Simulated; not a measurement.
The nuclear charge of neutral actinium is varied continuously with 89 electrons held in [Rn] 6d1 7s2. Method: Dirac Kohn-Sham, LDA (Slater exchange, Perdew-Wang correlation), spin-unpolarised, spherical densities, finite nucleus; open shells fill j = l - 1/2 first; Fermi nuclear charge, rms radius 5.6697 fm; computed with a radial shooting solver on a logarithmic mesh with Libxc functionals. By the Hellmann-Feynman theorem dE/dZ = E(electron-nucleus)/Z, the electronic potential at the nucleus (averaged over a nucleus of fixed radius).

[
 {"Z": "88.8", "E (hartree)": "-25612.3438", "E(electron-nucleus)/Z (hartree)": "-738.573", "HOMO": "6d3/2", "e(HOMO) (eV)": "-1.338", "<r> HOMO (bohr)": "3.689"},
 {"Z": "89", "E (hartree)": "-25760.3427", "E(electron-nucleus)/Z (hartree)": "-741.417", "HOMO": "6d3/2", "e(HOMO) (eV)": "-2.538", "<r> HOMO (bohr)": "3.448"},
 {"Z": "89.2", "E (hartree)": "-25908.9108", "E(electron-nucleus)/Z (hartree)": "-744.265", "HOMO": "6d3/2", "e(HOMO) (eV)": "-3.850", "<r> HOMO (bohr)": "3.265"},
 {"Z": "89.4", "E (hartree)": "-26058.0492", "E(electron-nucleus)/Z (hartree)": "-747.120", "HOMO": "6d3/2", "e(HOMO) (eV)": "-5.259", "<r> HOMO (bohr)": "3.117"},
 {"Z": "89.6", "E (hartree)": "-26207.7592", "E(electron-nucleus)/Z (hartree)": "-749.981", "HOMO": "6d3/2", "e(HOMO) (eV)": "-6.755", "<r> HOMO (bohr)": "2.994"},
 {"Z": "89.8", "E (hartree)": "-26358.0421", "E(electron-nucleus)/Z (hartree)": "-752.849", "HOMO": "6d3/2", "e(HOMO) (eV)": "-8.331", "<r> HOMO (bohr)": "2.888"},
 {"Z": "90", "E (hartree)": "-26508.8992", "E(electron-nucleus)/Z (hartree)": "-755.724", "HOMO": "6d3/2", "e(HOMO) (eV)": "-9.981", "<r> HOMO (bohr)": "2.796"}
]

The central difference of E at Z = 89 is -741.417 hartree, to compare with the third column; the second derivative is -14.2 hartree.

Run times: 7 timed runs behind this took 0.18 to 0.19 s of wall time each (median 0.18 s), on one thread (processor not recorded).
